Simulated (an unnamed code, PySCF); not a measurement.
BP86/def2-SVP against CCSD(T) for [Zn(SH)]+. Each level is taken at its own relaxed geometries (PySCF for BP86/def2-SVP; the unnamed code for the rest; where no basis is named, def2-TZVP; correlated levels with the program's default frozen cores; DFT functionals carry a dispersion term only where D3 is named; B3LYP without a tag has the VWN-RPA local term).

The structure compared is the lowest at CCSD(T) among those that both levels reach and that pass the checks made (modes over 15 cm⁻¹, clear bonding, no singlet with degenerate open orbitals and, where defined, T1 under 0.022 for singlets or 0.03 for open shells and <S²> within 0.1 of the pure value). Its geometry at BP86/def2-SVP:

```xyz
3

Zn    -0.8924    -1.0101    -0.7289
S     -0.0167     0.8437    -0.0132
H      0.9083     0.1639     0.7418
```
Charge +1, spin multiplicity 1.

```tsv
quantity	BP86/def2-SVP	B3LYP/6-31G*	r2SCANh	CAM-B3LYP	MP2	CCSD(T)
mean S–H bond of the singlet (Å)	1.374	1.357	1.351	1.349	1.349	___
mean S–Zn bond of the singlet (Å)	2.172	2.133	2.133	2.145	2.137	___
highest mode of the singlet (cm⁻¹)	2552	2651	2661	2669	2694	___
harmonic zero-point energy of the singlet (kcal/mol)	5.12	5.33	5.40	5.42	5.46	___
```

Problem. Estimate the withheld CCSD(T) values from the levels shown.

Solution. 
- mean S–H bond of the singlet (Å), CCSD(T): 1.353
- mean S–Zn bond of the singlet (Å), CCSD(T): 2.164
- highest mode of the singlet (cm⁻¹), CCSD(T): 2643
- harmonic zero-point energy of the singlet (kcal/mol), CCSD(T): 5.33

BP86/def2-SVP − CCSD(T): mean S–H bond of the singlet (Å) +0.021; mean S–Zn bond of the singlet (Å) +0.007; highest mode of the singlet (cm⁻¹) -92; harmonic zero-point energy of the singlet (kcal/mol) -0.21.

Singlets are restricted at BP86/def2-SVP, MP2, CCSD(T). Singlets are unrestricted at B3LYP/6-31G*, r2SCANh, CAM-B3LYP. CCSD(T) started from a stationary point reached with r2SCANh/def2-TZVP; MP2 started from a stationary point reached with r2SCANh/def2-TZVP. Only some starts were tried; other isomers or loose complexes may lie lower. Multiplicity 3 is left out (unconverged or unlike at the two levels, or too high above the lowest end found). Modes are matched by rank, not by symmetry. 

CCSD(T) is a level with limits of its own, so these are differences from it and not errors. Atoms up to krypton are treated without relativity. Differences are taken before rounding.
Like structures have the same bonds, angles within 12° and torsions within 30°; open shells and d-metal species must also agree within 0.045 Å and 12 % in the top mode, and such a diatomic may not be both longer by over 0.015 Å and stiffer by over 3 % at one level, to screen out the grossest mismatches of electronic state.
MP2, CCSD(T): Frozen core orbitals: 10, fewer than the noble-gas cores hold.
Bonds are judged by distance (1.2 times the sum of covalent radii, 1.32 for bridging hydrogen, 1.5 where pieces are held stiffly; atoms across a flat four-ring of two O, N, S or halogen bridges, and doubly bridged s-block atoms, are not joined).
